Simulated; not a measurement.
Reactions of `N[SiH2][SeH]`.

Gas-phase electronic energies from the program, PBE0-D4/def2-TZVP geometries. CCSD(T)/CBS adds triple-zeta CCSD(T) − MP2 to the extrapolated MP2 energy (def2 sets, frozen cores). This one scheme is used for every species. def2 core potentials past Kr. For Se, Sn outer-core shells are correlated without core-valence functions, which leaves a few kJ/mol of doubt a bond. Scalar relativity is left out up to krypton. Each species was taken in one conformer, which may not be the lowest. Close contacts that the SMILES don't draw, and that count in the energies: Se···B 2.35 Å in `CBC[SeH]`.

```csv
reaction,CCSD/CBS(def2) (kJ/mol),CCSD(T)/CBS(def2) (kJ/mol)
`N[SiH2][SeH]` + `[SiH3]B1CN1` → `[SiH3]B1NC1[SeH]` + `N[SiH3]`,107,105
`N[SiH2][SeH]` + `N[SiH3]` → `[SiH3]N[SiH2][SeH]` + NH₃,-13,-14
`N[SiH2][SeH]` + `[OH][SnH3]` → `N[SiH2][O][SnH3]` + H₂Se,-62,-60
`N[SiH2][SeH]` + `N[SiH](F)S` → `N[SiH2]S[SiH](N)F` + H₂Se,-1,-4
`N[SiH2][SeH]` + `CBCCF` → `CBC[SeH]` + `N[SiH2]CF`,87,82
`N[SiH2][SeH]` + `[NH2][AlH2]` → `[NH2][AlH][SeH]` + `N[SiH3]`,-52,-51
`N[SiH2][SeH]` + `C=C(C)[SiH2]F` → `C=C([SeH])[SiH2]F` + `C[SiH2]N`,70,68
`N[SiH2][SeH]` + `N[SiH2]S[SiH3]` → `N[SiH2]S[SiH2]N` + `[SiH3][SeH]`,-5,-6
`N[SiH2][SeH]` + `C=CCN` → `C=C([SeH])CN` + `N[SiH3]`,101,97
`N[SiH2][SeH]` + `C=N` → `N=C[SeH]` + `N[SiH3]`,102,100
```

Largest T1 diagnostic: 0.014, for `[SiH3]B1CN1`.

Wall times of runs on species here (3 to 13 atoms): PBE0-D4/def2-TZVP relaxation (26 runs), 2.4 s to 2.5 min each on 2 to 4 threads, plus one NVIDIA H100 GPU for 2 of the runs; PBE0-D4/def2-TZVP vibrational analysis (17 runs), 4.5 s to 2.4 min each on 2 to 4 threads. They ran on various AMD EPYC, Arm Neoverse and Intel Xeon processors (where recorded). Some hosts and some GPUs were shared, so the times are rough. The program was a development build.
